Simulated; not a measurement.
Reactions of CH$_{7}$FSSi$_{2}$ (`C[Si](F)([SiH3])S`).

Isolated molecules relaxed with PBE0-D4/def2-TZVP; ΔE leaves out vibrations. CCSD(T)/CBS adds triple-zeta CCSD(T) − MP2 to the extrapolated MP2 energy (def2 sets, frozen cores). This one scheme is used for every species. DFT in def2-TZVPP. def2 core potentials past Kr. For Ge, In, Se outer-core shells are correlated without core-valence functions, which leaves a few kJ/mol of doubt a bond. Scalar relativity is left out up to krypton. Each species was taken in one conformer, which may not be the lowest. Close contacts that the SMILES don't draw, and that count in the energies: S···Al 2.56 Å in `[CH3][AlH][O]CS`.

```tsv
reaction	CCSD(T)/CBS(def2) (kcal/mol)
`C[Si](F)([SiH3])S` + `N=[C]1[CH2][GeH2]1` → `[SiH3]/N=[C]1/[CH2][GeH2]1` + `C[SiH](F)S`	-13.2
`C[Si](F)([SiH3])S` + `N[SiH2]O[SiH3]` → `[SiH3]N[SiH2]O[SiH3]` + `C[SiH](F)S`	-14.1
`C[Si](F)([SiH3])S` + `OB(O)[SiH3]` → `OB([SiH3])O[SiH3]` + `C[SiH](F)S`	-24.6
`C[Si](F)([SiH3])S` + `BO` → `BO[SiH3]` + `C[SiH](F)S`	-20.0
`C[Si](F)([SiH3])S` + `[F][In]([F])[SeH]` → `C[Se][In]([F])[F]` + `F[SiH]([SiH3])S`	?
`C[Si](F)([SiH3])S` + `[CH3][AlH][O]CS` → `C[Si](F)(S)S` + `[CH3][AlH][O]C[SiH3]`	?
`C[Si](F)([SiH3])S` + CH₃SH → `CS[SiH3]` + `C[SiH](F)S`	-14.1
`C[Si](F)([SiH3])S` + `BNCO` → `BNCOC` + `F[SiH]([SiH3])S`	24.4
`C[Si](F)([SiH3])S` + `N[SiH](N)N` → `N[SiH](N)N[SiH3]` + `C[SiH](F)S`	?
```

**Question.** Fill in the missing values. (Estimate.)

**Answer.** The calculation gave: `C[Si](F)([SiH3])S` + `[F][In]([F])[SeH]` → `C[Se][In]([F])[F]` + `F[SiH]([SiH3])S`: +14.2 kcal/mol; `C[Si](F)([SiH3])S` + `[CH3][AlH][O]CS` → `C[Si](F)(S)S` + `[CH3][AlH][O]C[SiH3]`: -17.7 kcal/mol; `C[Si](F)([SiH3])S` + `N[SiH](N)N` → `N[SiH](N)N[SiH3]` + `C[SiH](F)S`: -14.0 kcal/mol.

Largest T1 diagnostic: 0.015, for `[F][In]([F])[SeH]`.

Wall-clock times of runs on species here (5 to 14 atoms): PBE0-D4/def2-TZVPP single point (22 runs), 0.35 to 7.5 s each on 2 to 4 threads, plus one NVIDIA H100 GPU for one of the runs; PBE0-D4/def2-TZVP vibrational analysis (14 runs), 7.5 s to 3.3 min each on 2 to 4 threads. They ran on various AMD EPYC, Arm Neoverse and Intel Xeon processors (where recorded). Some hosts and some GPUs were shared, so the times are rough. The program was a development build.
